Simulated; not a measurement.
Tc, 43 electrons, occupied as [Kr] 4d5 5s2. Calculated with a radial shooting solver on a logarithmic mesh with Libxc functionals: Dirac Kohn-Sham, PBE, spin-unpolarised, spherical densities, point nucleus; open shells fill j = l - 1/2 first.

Radial electron density D(r) = 4 pi r^2 rho(r):

```
   r/bohr * D(r) (the largest magnitude, 67.7, reaches the edge; | marks zero)
 0.002409 |  *
 0.002783 |   *
 0.003214 |     *
 0.003711 |      *
 0.004286 |        *
  0.00499 |          *
 0.005762 |             *
 0.006655 |                *
 0.007686 |                   *
 0.008876 |                       *
  0.01025 |                           *
  0.01193 |                               *
  0.01378 |                                   *
  0.01592 |                                       *
  0.01838 |                                         *
  0.02123 |                                           *
  0.02452 |                                            *
  0.02831 |                                           *
  0.03296 |                                         *
  0.03807 |                                       *
  0.04396 |                                     *
  0.05077 |                                     *
  0.05864 |                                       *
  0.06772 |                                          *
  0.07884 |                                                *
  0.09105 |                                                    *
   0.1051 |                                                      *
   0.1214 |                                                    *
   0.1402 |                                               *
    0.162 |                                         *
   0.1886 |                                   *
   0.2178 |                                  *
   0.2515 |                                    *
   0.2904 |                                        *
   0.3354 |                                         *
   0.3874 |                                      *
    0.451 |                              *
   0.5208 |                     *
   0.6015 |              *
   0.6946 |          *
   0.8022 |         *
   0.9265 |         *
     1.07 |         *
    1.246 |        *
    1.439 |      *
    1.661 |    *
    1.919 |  *
    2.216 | *
    2.559 |*
    2.979 |*
     3.44 |*
    3.973 *
    4.589 *
      5.3 *
     6.12 *
    7.125 *
    8.229 *
    9.503 *
    10.97 *
```

D(r) has 4 maxima, at r = 0.0241, 0.106, 0.330, 0.964 bohr, and minima at 0.0484, 0.213, 0.796 bohr, inside which lie 2.05, 11.11, 29.23 electrons.

Run time: the calculation behind this took 0.14 s of wall time on one thread of AMD EPYC 7R43. The host was shared with other jobs.
